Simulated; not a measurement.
# Molecular dynamics of AlFH5NOSi

The input (input.yaml):

```yaml
crystal:
  periodic: [false, false, false]
  atoms:
    - { symbol: Al, position_ang: [-0.389923, 0.060348, -0.080446] }
    - { symbol: O, position_ang: [-0.955957, -0.240504, 1.46921] }
    - { symbol: Si, position_ang: [-1.325273, -0.4989, 3.029488] }
    - { symbol: H, position_ang: [-2.55203, -1.313847, 3.134226] }
    - { symbol: H, position_ang: [-0.230638, -1.213922, 3.714198] }
    - { symbol: H, position_ang: [-1.555896, 0.783656, 3.72301] }
    - { symbol: F, position_ang: [1.195196, 0.400502, -0.305696] }
    - { symbol: "N", position_ang: [-1.449237, 0.022374, -1.480053] }
    - { symbol: H, position_ang: [-2.426741, -0.175209, -1.44799] }
    - { symbol: H, position_ang: [-1.155102, 0.194803, -2.417948] }
basis:
  gaussian: { orbitals: "6-31G*" }
hamiltonian:
  xc: hf
md:
  timestep: 0.5
  n_steps: 150
  ensemble: nvt_langevin
  temperature: 300.0
  initial_velocities: maxwell_boltzmann
  seed: 352818
  friction: 0.05
```

Launched with:

```bash
$ dft run input.yaml --threads 1 --pin off --max-ram 2048MiB --backend cpu --events-out ev --progress --plain --runs-dir out
```

It starts from a relaxed structure.

Output, in part (one step line in 3, the closing report, with atoms numbered from 0):

```
md step     0: t =     0.00 fs  T =   270.0 K  F+E_penalty+E_count = -20754.08399080 eV  E_kin = 0.349002 eV  (31 SCF iters)
md step     3: t =     1.50 fs  T =   239.1 K  F+E_penalty+E_count = -20754.03147245 eV  E_kin = 0.309008 eV  (33 SCF iters)
md step     6: t =     3.00 fs  T =   248.2 K  F+E_penalty+E_count = -20753.98696866 eV  E_kin = 0.320810 eV  (25 SCF iters)
md step     9: t =     4.50 fs  T =   252.7 K  F+E_penalty+E_count = -20753.96193628 eV  E_kin = 0.326671 eV  (25 SCF iters)
md step    12: t =     6.00 fs  T =   201.2 K  F+E_penalty+E_count = -20753.96375858 eV  E_kin = 0.260009 eV  (25 SCF iters)
md step    15: t =     7.50 fs  T =   258.7 K  F+E_penalty+E_count = -20753.98587257 eV  E_kin = 0.334353 eV  (33 SCF iters)
md step    18: t =     9.00 fs  T =   248.7 K  F+E_penalty+E_count = -20753.93632695 eV  E_kin = 0.321421 eV  (33 SCF iters)
md step    21: t =    10.50 fs  T =   225.0 K  F+E_penalty+E_count = -20753.89110755 eV  E_kin = 0.290890 eV  (34 SCF iters)
md step    24: t =    12.00 fs  T =   324.3 K  F+E_penalty+E_count = -20753.90096829 eV  E_kin = 0.419146 eV  (25 SCF iters)
md step    27: t =    13.50 fs  T =   311.0 K  F+E_penalty+E_count = -20753.92846516 eV  E_kin = 0.402053 eV  (25 SCF iters)
md step    30: t =    15.00 fs  T =   322.5 K  F+E_penalty+E_count = -20753.94130640 eV  E_kin = 0.416824 eV  (25 SCF iters)
md step    33: t =    16.50 fs  T =   298.0 K  F+E_penalty+E_count = -20753.88826189 eV  E_kin = 0.385153 eV  (25 SCF iters)
md step    36: t =    18.00 fs  T =   258.8 K  F+E_penalty+E_count = -20753.86148182 eV  E_kin = 0.334473 eV  (25 SCF iters)
md step    39: t =    19.50 fs  T =   309.1 K  F+E_penalty+E_count = -20753.86777776 eV  E_kin = 0.399588 eV  (26 SCF iters)
md step    42: t =    21.00 fs  T =   263.3 K  F+E_penalty+E_count = -20753.83276339 eV  E_kin = 0.340312 eV  (25 SCF iters)
md step    45: t =    22.50 fs  T =   269.8 K  F+E_penalty+E_count = -20753.80623372 eV  E_kin = 0.348748 eV  (25 SCF iters)
md step    48: t =    24.00 fs  T =   293.5 K  F+E_penalty+E_count = -20753.79534343 eV  E_kin = 0.379319 eV  (33 SCF iters)
md step    51: t =    25.50 fs  T =   270.4 K  F+E_penalty+E_count = -20753.75899944 eV  E_kin = 0.349476 eV  (26 SCF iters)
md step    54: t =    27.00 fs  T =   303.6 K  F+E_penalty+E_count = -20753.78107099 eV  E_kin = 0.392461 eV  (33 SCF iters)
md step    57: t =    28.50 fs  T =   249.0 K  F+E_penalty+E_count = -20753.80003546 eV  E_kin = 0.321910 eV  (33 SCF iters)
md step    60: t =    30.00 fs  T =   204.2 K  F+E_penalty+E_count = -20753.77487520 eV  E_kin = 0.263968 eV  (25 SCF iters)
md step    63: t =    31.50 fs  T =   186.0 K  F+E_penalty+E_count = -20753.77769017 eV  E_kin = 0.240407 eV  (25 SCF iters)
md step    66: t =    33.00 fs  T =   211.6 K  F+E_penalty+E_count = -20753.79213906 eV  E_kin = 0.273488 eV  (33 SCF iters)
md step    69: t =    34.50 fs  T =   243.1 K  F+E_penalty+E_count = -20753.80197213 eV  E_kin = 0.314292 eV  (25 SCF iters)
md step    72: t =    36.00 fs  T =   288.3 K  F+E_penalty+E_count = -20753.83122446 eV  E_kin = 0.372669 eV  (33 SCF iters)
md step    75: t =    37.50 fs  T =   299.1 K  F+E_penalty+E_count = -20753.83306618 eV  E_kin = 0.386559 eV  (33 SCF iters)
md step    78: t =    39.00 fs  T =   350.7 K  F+E_penalty+E_count = -20753.87450645 eV  E_kin = 0.453343 eV  (33 SCF iters)
md step    81: t =    40.50 fs  T =   260.9 K  F+E_penalty+E_count = -20753.87090900 eV  E_kin = 0.337245 eV  (33 SCF iters)
md step    84: t =    42.00 fs  T =   215.9 K  F+E_penalty+E_count = -20753.86217421 eV  E_kin = 0.279040 eV  (25 SCF iters)
md step    87: t =    43.50 fs  T =   319.7 K  F+E_penalty+E_count = -20753.87087555 eV  E_kin = 0.413247 eV  (33 SCF iters)
md step    90: t =    45.00 fs  T =   314.2 K  F+E_penalty+E_count = -20753.83949208 eV  E_kin = 0.406144 eV  (25 SCF iters)
md step    93: t =    46.50 fs  T =   292.4 K  F+E_penalty+E_count = -20753.85610577 eV  E_kin = 0.377977 eV  (33 SCF iters)
md step    96: t =    48.00 fs  T =   281.0 K  F+E_penalty+E_count = -20753.85280340 eV  E_kin = 0.363174 eV  (33 SCF iters)
md step    99: t =    49.50 fs  T =   305.3 K  F+E_penalty+E_count = -20753.82767453 eV  E_kin = 0.394571 eV  (25 SCF iters)
md step   102: t =    51.00 fs  T =   323.6 K  F+E_penalty+E_count = -20753.83861178 eV  E_kin = 0.418297 eV  (33 SCF iters)
md step   105: t =    52.50 fs  T =   303.8 K  F+E_penalty+E_count = -20753.83412080 eV  E_kin = 0.392647 eV  (33 SCF iters)
md step   108: t =    54.00 fs  T =   258.6 K  F+E_penalty+E_count = -20753.83245666 eV  E_kin = 0.334284 eV  (25 SCF iters)
md step   111: t =    55.50 fs  T =   277.1 K  F+E_penalty+E_count = -20753.85818468 eV  E_kin = 0.358142 eV  (25 SCF iters)
md step   114: t =    57.00 fs  T =   281.6 K  F+E_penalty+E_count = -20753.83237959 eV  E_kin = 0.363958 eV  (25 SCF iters)
md step   117: t =    58.50 fs  T =   377.3 K  F+E_penalty+E_count = -20753.82201694 eV  E_kin = 0.487678 eV  (25 SCF iters)
md step   120: t =    60.00 fs  T =   353.8 K  F+E_penalty+E_count = -20753.86795627 eV  E_kin = 0.457267 eV  (33 SCF iters)
md step   123: t =    61.50 fs  T =   318.6 K  F+E_penalty+E_count = -20753.86015361 eV  E_kin = 0.411786 eV  (25 SCF iters)
md step   126: t =    63.00 fs  T =   331.5 K  F+E_penalty+E_count = -20753.85330670 eV  E_kin = 0.428536 eV  (25 SCF iters)
md step   129: t =    64.50 fs  T =   298.2 K  F+E_penalty+E_count = -20753.84281037 eV  E_kin = 0.385461 eV  (25 SCF iters)
md step   132: t =    66.00 fs  T =   296.3 K  F+E_penalty+E_count = -20753.82689671 eV  E_kin = 0.382947 eV  (25 SCF iters)
md step   135: t =    67.50 fs  T =   289.0 K  F+E_penalty+E_count = -20753.82041762 eV  E_kin = 0.373529 eV  (25 SCF iters)
md step   138: t =    69.00 fs  T =   296.3 K  F+E_penalty+E_count = -20753.87078738 eV  E_kin = 0.383052 eV  (25 SCF iters)
md step   141: t =    70.50 fs  T =   310.9 K  F+E_penalty+E_count = -20753.88648820 eV  E_kin = 0.401828 eV  (25 SCF iters)
md step   144: t =    72.00 fs  T =   333.0 K  F+E_penalty+E_count = -20753.87369954 eV  E_kin = 0.430456 eV  (33 SCF iters)
md step   147: t =    73.50 fs  T =   404.8 K  F+E_penalty+E_count = -20753.89108619 eV  E_kin = 0.523304 eV  (25 SCF iters)
md step   150: t =    75.00 fs  T =   414.0 K  F+E_penalty+E_count = -20753.90538399 eV  E_kin = 0.535199 eV  (33 SCF iters)
Total energy: -20753.90538399 eV, -762.6919553592 hartree
Atom 0 at    -0.312099    -0.213337    -0.147757 Å, force     0.383098     0.728914    -1.281028 eV/Å
Atom 1 at    -0.904411    -0.311937     1.392996 Å, force    -0.412961    -0.435151     0.748695 eV/Å
Atom 2 at    -1.351984    -0.448879     2.959146 Å, force     0.383127     1.067654    -0.603641 eV/Å
Atom 3 at    -2.790789    -0.571248     3.163457 Å, force    -0.355931    -0.185139    -0.178219 eV/Å
Atom 4 at    -0.666009    -1.543459     3.580826 Å, force     0.310970    -0.810411     0.359218 eV/Å
Atom 5 at    -0.927350     0.790700     3.608270 Å, force     0.013640     0.214800     0.323672 eV/Å
Atom 6 at     1.271149     0.164897    -0.480779 Å, force    -0.611467    -0.426004     0.359277 eV/Å
Atom 7 at    -1.358029    -0.255988    -1.582345 Å, force     1.926899    -0.266169    -0.044436 eV/Å
Atom 8 at    -2.328488    -0.129123    -1.616105 Å, force    -0.895404    -0.039207    -0.250024 eV/Å
Atom 9 at    -0.910446    -0.300671    -2.492758 Å, force    -0.741971     0.150711     0.566486 eV/Å
Dipole moment:    -0.381112    -0.183176    -0.082087 e Å
```

The run went to its last step. A run of 0.075 ps of so small a system gives no equilibrium averages.

The same pairs are bonded in the first frame and the last. Pairs count as bonded within 1.25 times the sum of covalent radii (0.12 Å more for H–H).

Last frame:

```xyz
10
Properties=species:S:1:pos:R:3
Al -0.312 -0.213 -0.148
O -0.904 -0.312 1.393
Si -1.352 -0.449 2.959
H -2.791 -0.571 3.163
H -0.666 -1.544 3.581
H -0.927 0.791 3.608
F 1.271 0.165 -0.481
N -1.358 -0.256 -1.582
H -2.329 -0.129 -1.616
H -0.910 -0.301 -2.493
```

The run took 4.2 min on 1 thread of Arm Neoverse V2 (shared host), peak memory 0.17 GiB.
